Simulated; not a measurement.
Neutral darmstadtium, configuration [Rn] 5f14 6d9 7d1 (a chosen configuration; the ground configuration is not known). Calculated with a radial shooting solver on a logarithmic mesh with Libxc functionals: Dirac Kohn-Sham, PBEsol, spin-unpolarised, spherical densities, finite nucleus; open shells are shared between the two j in proportion to 2j + 1; Fermi nuclear charge, rms radius 6.05 fm (estimated from 0.836 A^(1/3) + 0.57 fm).

Radial electron density D(r) = 4 pi r^2 rho(r):

r (bohr)   D(r) (e/bohr)
0.0005464          34.01
0.0007831          50.88
0.001114           73.20
0.001596           102.3
0.002288           136.0
0.003253           168.3
0.004662           191.5
0.00663            195.1
0.009502           179.0
0.01351            164.7
0.01937            181.8
0.02776            217.7
0.03947            210.5
0.05657            183.7
0.08044            217.6
0.1153             198.9
0.1639             155.1
0.235              171.2
0.3368             90.85
0.4789             70.93
0.6865             53.80
0.9761             27.26
1.399              13.76
1.989              5.630
2.851              1.516
4.087             0.2241
5.811            0.06517
8.329             0.1033
11.84            0.09523
16.98            0.02304
24.14           0.001308

D(r) has 6 maxima, at r = 0.00588, 0.0318, 0.0914, 0.217, 0.502, 9.70 bohr, and minima at 0.0138, 0.0557, 0.158, 0.428, 5.67 bohr, inside which lie 2.23, 10.56, 30.23, 63.50, 109.06 electrons.

The run behind this took 0.24 s of wall time on one thread (processor not recorded).
